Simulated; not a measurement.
Compare A (`CO[SiH2][BH][AlH2]`) with its isomer B (`[CH3][Al]([SiH3])[BH]O`).

Program: an electronic-structure code. Geometries: PBE0-D4/def2-TZVP. ΔE: electronic, gas phase. CCSD(T)/CBS adds triple-zeta CCSD(T) − MP2 to the extrapolated MP2 energy (def2 sets, frozen cores). Functionals use def2-TZVPP. B3LYP here is the variant with VWN-RPA as its local correlation; programs differ in this. Each species was taken in one conformer, which may not be the lowest.

A:

Z-matrix (Å, degrees):
```
C
O 1 1.407
H 1 1.097 2 111.7
H 1 1.091 2 108.3 3 119.4
H 1 1.097 2 111.4 3 -121.4
Si 2 1.649 1 122.3 3 55.6
B 6 1.998 2 117.8 1 -57.0
H 6 1.487 2 104.7 1 177.3
H 6 1.503 2 110.3 1 61.2
Al 7 2.109 6 123.3 2 -166.9
H 7 1.203 6 118.4 2 16.0
H 10 1.592 7 121.3 6 -86.2
H 10 1.593 7 120.0 6 93.5
```

B:

```xyz
13

C     2.0240   -0.4061   -1.0928
Al    0.4582   -0.0146    0.0121
Si   -1.8031   -0.2730   -0.9727
B     0.3931    0.6580    2.0745
O    -0.8133    0.8885    2.6464
H     2.0540    0.2591   -1.9630
H     1.9774   -1.4257   -1.4901
H     2.9676   -0.2956   -0.5536
H    -2.0432    0.5973   -2.1622
H    -2.8638    0.0986    0.0210
H    -2.1161   -1.6724   -1.3897
H     1.3257    0.8614    2.8089
H    -1.5606    0.7245    2.0611
```

**Question.** Which is lower in electronic energy at CCSD(T)/CBS, and by how much? (Estimate.)

**Answer.** The calculation gave: B, by 161.3 kJ/mol.

**Question.** Give E(B) − E(A) in kJ/mol with PBE-D4, B2PLYP, B3LYP, ωB97M-V, HF/def2-TZVPP, CCSD/def2-TZVPP, B3LYP-D4. (Estimate.)

**Answer.** Computed: PBE-D4 -173.8, B2PLYP -159.0, B3LYP -157.4, ωB97M-V -159.5, HF/def2-TZVPP -125.6, CCSD/def2-TZVPP -156.1, B3LYP-D4 -154.8. None reverses the order clearly.

Largest T1 diagnostic: 0.014.

In def2-TZVPP, CCSD(T) changes the Hartree–Fock value by −36.1 kJ/mol (the triples alone add −5.5 kJ/mol) and MP2 changes it by −39.4 kJ/mol. From PBE to PBE0 (25 % exact exchange), in def2-TZVPP and without D4, E(B) − E(A) moves by +5.7 kJ/mol.

Wall times of runs on species here (13 atoms): PBE-D4/def2-TZVPP single point (2 runs), 2.6 to 3.3 s each; PBE0-D4/def2-TZVPP single point (2 runs), 3.7 to 4.3 s each; B97M-V/def2-TZVPP single point, 8 s; wB97M-V/def2-TZVPP single point (2 runs), 12 to 15 s each; CCSD(T)/def2-TZVPP single point (2 runs), 3 min each; PBE0-D4/def2-TZVP vibrational analysis, 4.4 min. They ran on 4 threads of Arm Neoverse V1 or Intel Xeon Platinum 8375C. The hosts were shared with other jobs. The program was a development build.
